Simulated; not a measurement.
Values are calculated unless marked as measured or tabulated.
Exchange energies: the exact (Fock) value of the Kohn-Sham orbitals and density-functional approximations, as 100 (|E| - |E exact|)/|E exact|, negative where the magnitude is too small. Species: Ne9+ 1s1; Ge4+ [Ar] 3d10; Ra [Rn] 7s2. Level of theory: non-relativistic Kohn-Sham, LDA (Slater exchange, Perdew-Wang correlation), spin-polarised, spherical densities, point nucleus (a radial shooting solver on a logarithmic mesh with Libxc functionals). Every spin shell is full or empty, so the densities are truly spherical. Functionals are evaluated on that one density, not self-consistently.

functional           Ne9+      Ge4+        Ra
exact (hartree)  -3.10798  -76.2698  -401.209
LDA                -14.21     -5.78     -3.68
PBE                 -2.06     -0.35     -0.37
PBEsol              -6.31     -2.56     -1.76
RPBE                -0.38     -0.04     -0.26
OPTX                -0.59     +0.90     +1.96
revTPSS             +0.01     -0.68     -0.93
Tao-Mo              +0.02     -0.56     -0.87
MVS                 +0.02     +0.09     +0.02

Cost: 3 timed runs behind this took 0.07 to 0.42 s of wall time each, on one thread (processor not recorded).
